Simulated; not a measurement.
Molecular dynamics of Si16F

Input:

```yaml
crystal:
  lattice:
    - [0.0, 5.43, 5.43]
    - [5.43, 0.0, 5.43]
    - [5.43, 5.43, 0.0]
  atoms:
    - { symbol: Si, position: [0.01411202, -0.01410381, 0.00034107] }
    - { symbol: Si, position: [0.14244809, 0.10976302, 0.12860284] }
    - { symbol: Si, position: [0.01400918, -0.0016493, 0.49862807] }
    - { symbol: Si, position: [0.13680147, 0.12316723, 0.6234934] }
    - { symbol: Si, position: [-0.00365517, 0.48223205, -0.01744902] }
    - { symbol: Si, position: [0.12712952, 0.61289385, 0.11329711] }
    - { symbol: Si, position: [0.01409754, 0.50001396, 0.48630071] }
    - { symbol: Si, position: [0.14245643, 0.62830948, 0.61010602] }
    - { symbol: Si, position: [0.51247517, -0.00163597, 4.162e-05] }
    - { symbol: Si, position: [0.63726229, 0.12316022, 0.12294839] }
    - { symbol: Si, position: [0.51124437, -0.00287376, 0.497374] }
    - { symbol: Si, position: [0.63662766, 0.12238914, 0.62264616] }
    - { symbol: Si, position: [0.50014063, 0.50000034, 0.00026294] }
    - { symbol: Si, position: [0.62392092, 0.62832422, 0.12859445] }
    - { symbol: Si, position: [0.5125006, 0.49977836, 0.49862443] }
    - { symbol: Si, position: [0.63725553, 0.62270149, 0.62342589] }
    - { symbol: F, position: [-0.10231953, 0.38352228, 0.88381805] }
magnetization:
  spin_polarized: true
basis:
  ecutwfc: 420.0
kpoints:
  mp_grid: { grid: [2, 2, 2] }
hamiltonian:
  xc: pbesol
scf:
  occupations: { method: fermi_dirac, width: 0.05 }
  lower_state_search: "off"
md:
  timestep: 2
  n_steps: 180
  ensemble: nvt_langevin
  temperature: 600.0
  initial_velocities: maxwell_boltzmann
  seed: 837822
  friction: 0.005
```

Launched with:

```bash
$ dft run input.yaml --threads 1 --pin off --max-ram 3072MiB --backend cpu --events-out ev --progress --plain --runs-dir out
```

It starts from a relaxed structure.

Output, in part (step lines):

```
md step     0: t =     0.00 fs  T =   564.7 K  F+E_penalty+E_count = -10741.47994503 eV  E_kin = 1.240896 eV  (14 SCF iters)
md step     1: t =     2.00 fs  T =   584.5 K  F+E_penalty+E_count = -10741.45886668 eV  E_kin = 1.284358 eV  (7 SCF iters)
md step     2: t =     4.00 fs  T =   571.3 K  F+E_penalty+E_count = -10741.39629273 eV  E_kin = 1.255292 eV  (6 SCF iters)
md step     3: t =     6.00 fs  T =   519.8 K  F+E_penalty+E_count = -10741.29994550 eV  E_kin = 1.142226 eV  (7 SCF iters)
md step     4: t =     8.00 fs  T =   524.8 K  F+E_penalty+E_count = -10741.17743718 eV  E_kin = 1.153250 eV  (7 SCF iters)
md step     5: t =    10.00 fs  T =   451.3 K  F+E_penalty+E_count = -10741.03898862 eV  E_kin = 0.991774 eV  (7 SCF iters)
md step     6: t =    12.00 fs  T =   399.4 K  F+E_penalty+E_count = -10740.90083210 eV  E_kin = 0.877709 eV  (7 SCF iters)
md step     7: t =    14.00 fs  T =   355.2 K  F+E_penalty+E_count = -10740.76960515 eV  E_kin = 0.780537 eV  (7 SCF iters)
[... lines left out ...]
md step   180: t =   360.00 fs  T =   589.2 K  F+E_penalty+E_count = -10739.96867600 eV  E_kin = 1.294671 eV  (7 SCF iters)
```

The steps, from the saved trajectory:

| time (fs) | T (K) | potential energy less start (eV) |
| --- | --- | --- |
| 0.0 | 565 | 0.000 |
| 12.0 | 399 | 0.579 |
| 24.0 | 304 | 0.986 |
| 36.0 | 478 | 0.709 |
| 48.0 | 374 | 0.977 |
| 60.0 | 285 | 1.297 |
| 72.0 | 368 | 1.151 |
| 84.0 | 416 | 1.118 |
| 96.0 | 379 | 1.231 |
| 108.0 | 430 | 1.127 |
| 120.0 | 575 | 0.803 |
| 132.0 | 486 | 0.905 |
| 144.0 | 564 | 0.793 |
| 156.0 | 575 | 0.944 |
| 168.0 | 633 | 0.952 |
| 180.0 | 469 | 1.300 |
| 192.0 | 408 | 1.535 |
| 204.0 | 562 | 1.228 |
| 216.0 | 540 | 1.340 |
| 228.0 | 582 | 1.393 |
| 240.0 | 666 | 1.103 |
| 252.0 | 748 | 1.111 |
| 264.0 | 601 | 1.207 |
| 276.0 | 714 | 1.090 |
| 288.0 | 540 | 1.441 |
| 300.0 | 566 | 1.583 |
| 312.0 | 705 | 1.397 |
| 324.0 | 631 | 1.414 |
| 336.0 | 554 | 1.466 |
| 348.0 | 506 | 1.524 |
| 360.0 | 589 | 1.511 |

The run went to its last step. A run of 0.36 ps of so small a system gives no equilibrium averages. Limits of this set-up: coarse k mesh.

Mean squared displacements from the first frame to the last, about the centre of mass: Si 0.08 Å², F 0.07 Å².

Last frame:

```xyz
17
Lattice="0.0000 5.4300 5.4300 5.4300 0.0000 5.4300 5.4300 5.4300 0.0000" Properties=species:S:1:pos:R:3
Si -0.176 0.079 0.198
Si 1.119 1.302 1.715
Si 2.332 2.781 0.483
Si 3.972 3.944 1.560
Si 2.752 0.288 2.939
Si 3.775 1.453 4.625
Si 5.228 2.782 3.190
Si 6.823 4.241 4.271
Si -0.017 2.811 2.938
Si 1.347 4.176 4.218
Si 2.783 5.580 2.875
Si 3.859 6.977 4.397
Si 2.372 3.098 6.141
Si 4.295 4.373 7.101
Si 5.329 5.629 5.596
Si 6.717 6.880 7.115
F 6.832 4.272 1.556
```

Time of the run: 15 min on 1 thread of Intel(R) Xeon(R) Platinum 8488C (Sapphire Rapids) (shared host), peak memory 0.73 GiB.
